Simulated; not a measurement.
The molybdenum ion Mo4+, configuration [Ar] 3d10 4p6 4d2 5s2 (not the ground configuration). Calculated with a radial shooting solver on a logarithmic mesh with Libxc functionals: scalar-relativistic Kohn-Sham, exchange-only B88, spin-polarised, spherical densities, finite nucleus; open shells are filled with parallel spins first (spin-orbit coupling, left out, can overturn this in heavy ions); Fermi nuclear charge, rms radius 4.4091 fm.

Local quantities along the radius. ELF = 1/(1 + alpha^2) is the electron localisation function; alpha = (tau - tau_W)/tau_unif compares the Pauli kinetic energy density with that of the uniform gas (summed over spins); r v_xc is r times the local exchange-correlation potential of spin up (hartree bohr). tau is taken from the large components.

r (bohr)    ELF    alpha   r v_xc
0.003154  0.999  0.02408  -0.1548
0.003642  0.999  0.02526  -0.1696
0.004173  0.999  0.02669  -0.1852
0.004781  0.999  0.02851  -0.2025
0.005521  0.999  0.03097  -0.2227
0.006326  0.999  0.03396  -0.2436
0.007306  0.999  0.03806  -0.2676
0.00837   0.998  0.04312  -0.2918
0.009589  0.998  0.04981  -0.3175
0.01107   0.996  0.05940  -0.3459
0.01269   0.995  0.07190  -0.3734
0.01454   0.992  0.08941  -0.4010
0.01679   0.987   0.1163  -0.4295
0.01923   0.977   0.1541  -0.4550
0.02204   0.957   0.2110  -0.4780
0.02545   0.915   0.3045  -0.4990
0.02916   0.837   0.4416  -0.5148
0.0334    0.706   0.6460  -0.5269
0.03858   0.529   0.9434  -0.5367
0.0442    0.388    1.255  -0.5453
0.05063   0.317    1.469  -0.5577
0.05848   0.324    1.446  -0.5857
0.067     0.405    1.212  -0.6363
0.07676   0.537   0.9292  -0.7041
0.08864   0.671   0.7001  -0.7758
0.1016    0.749   0.5796  -0.8303
0.1173    0.768   0.5492  -0.8672
0.1344    0.721   0.6219  -0.8800
0.154     0.591   0.8319  -0.8732
0.1778    0.400    1.224  -0.8542
0.2037    0.292    1.556  -0.8440
0.2334    0.314    1.476  -0.8787
0.2695    0.468    1.066  -0.9825
0.3088    0.642   0.7473   -1.083
0.3538    0.746   0.5832   -1.145
0.4086    0.777   0.5364   -1.156
0.4681    0.735   0.6004   -1.114
0.5363    0.593   0.8291   -1.031
0.6193    0.338    1.400  -0.9267
0.7096    0.191    2.056  -0.8490
0.8129    0.218    1.893  -0.8480
0.9388    0.413    1.191  -0.9463
1.076     0.572   0.8650   -1.001
1.232     0.571   0.8669  -0.9927
1.423     0.437    1.135  -0.9399
1.63      0.288    1.571  -0.8714
1.883     0.225    1.856  -0.8020
2.157     0.285    1.585  -0.7465
2.472     0.464    1.075  -0.6851
2.854     0.687   0.6755  -0.5965
3.27      0.815   0.4761  -0.4995
3.747     0.866   0.3941  -0.4079
4.327     0.862   0.3995  -0.3256
4.957     0.797   0.5048  -0.2595
5.68      0.610   0.7994  -0.2024
6.559     0.261    1.682  -0.1538

On this mesh the ELF has minima near r = 0.051, 0.20, 0.71, 1.9 bohr, which separate the shells, and maxima near 0.12 (0.77), 0.41 (0.78), 1.1 (0.57), 3.7 (0.87).

Timing: the run behind this took 0.27 s of wall time on one thread of Arm Neoverse N1. The host was shared with other jobs, which can slow a run.
